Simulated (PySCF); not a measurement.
Mapped SMILES: `[SiH3:1][Si@H:2]1[CH2:3][SiH2:4][Se:5]1` (H(Xn): hydrogen on atom n). Ha(C3), Ha(Si4) are cis to Si1 on the ring; Hb(C3), Hb(Si4) are trans to Si1 on the ring.

Geometry: PBE0-D3(BJ)/def2-SVP; GIAO shifts from PySCF, gas phase, non-relativistic, averaged over equivalent atoms.

At PBE0/pcSseg-0 (89 basis functions, 9.7 s wall time on 1 thread of an Arm Neoverse V1, shared host):
```tsv
atoms	δ (ppm)
Si2	-28.3
Si4	-29.1
Si1	-147.2
C3	-7.6
Se5	-709.9
H(Si2)	5.72
Ha(Si4)	5.68
Hb(Si4)	5.63
H(Si1)	3.61
Hb(C3)	0.84
Ha(C3)	0.35
```

δ = σ(ref) − σ, references computed at the same level: 29Si (σ = 348.52 ppm), 13C (σ = 193.52 ppm), 1H (σ = 32.83 ppm) vs TMS; 77Se (σ = 1860.89 ppm) against Me2Se.

Question: Estimate the result of repeating the calculation with PBE0/cc-pVTZ.

Answer: 
```tsv
atoms	δ at PBE0/cc-pVTZ	change
Si2	-9.3	+19.0
Si4	-14.7	+14.4
Si1	-94.7	+52.5
C3	-4.8	+2.8
Se5	-478.3	+231.6
H(Si2)	6.02	+0.30
Ha(Si4)	5.76	+0.08
Hb(Si4)	5.79	+0.16
H(Si1)	3.75	+0.14
Hb(C3)	1.36	+0.52
Ha(C3)	0.93	+0.58
```

Scale: 29Si (360.00 ppm) and 13C (187.29 ppm) and 1H (31.29 ppm) against TMS; 77Se (1841.61 ppm) vs Me2Se (reference shieldings calculated alike).

The largest change is at Se5 (selenium bonded to 2 Si, in a 4-membered ring). Cost: 287 basis functions, 60 s wall time on 1 thread of an Arm Neoverse V1, shared host.

Relativistic effects, spin–orbit coupling among them, are left out; they matter for Se and for the light atoms bonded to it.
